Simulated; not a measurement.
Results of a calculation; reference values are marked as such.
All-electron atom: Ra36+ in [Kr] 4d10 4f6. Level of theory: non-relativistic Kohn-Sham, PBE, spin-polarised, spherical densities, point nucleus; open shells are filled with parallel spins first (spin-orbit coupling, left out, can overturn this in heavy ions); relativity is left out, which matters for an element this heavy (a radial shooting solver on a logarithmic mesh with Libxc functionals).

Unscreened Slater integrals over Kohn-Sham orbitals (eV). They are taken over the spin-up orbitals.

integral,value
"F0(4f,4f)",73.910
"F2(4f,4f)",39.340
"F4(4f,4f)",25.720
"F6(4f,4f)",18.834
"F0(4f,4d)",70.242
"F2(4f,4d)",35.054
"F4(4f,4d)",22.747
"G1(4f,4d)",36.037
"G3(4f,4d)",24.818
"G5(4f,4d)",18.221
"F0(4f,4p)",69.188
"F2(4f,4p)",34.592
"G2(4f,4p)",26.598
"G4(4f,4p)",19.668
"F0(4f,4s)",68.930
"G3(4f,4s)",22.127
"F0(4d,4d)",68.186
"F2(4d,4d)",34.946
"F4(4d,4d)",23.759
"F0(4d,4p)",67.225
"F2(4d,4p)",34.603
"G1(4d,4p)",42.361
"G3(4d,4p)",27.289
"F0(4d,4s)",66.958
"G2(4d,4s)",32.409
"F0(4p,4p)",66.506
"F2(4p,4p)",34.896
"F0(4p,4s)",66.256
"G1(4p,4s)",44.827
"F0(4s,4s)",66.047

Derived for the open shells (J is the average intra-shell exchange parameter used in DFT+U). 4f: F4/F2 = 0.654, F6/F2 = 0.479, J = (286 F2 + 195 F4 + 250 F6)/6435 = 3.260 eV.

Run time: the calculation behind this took 0.16 s of wall time on one thread (processor not recorded).
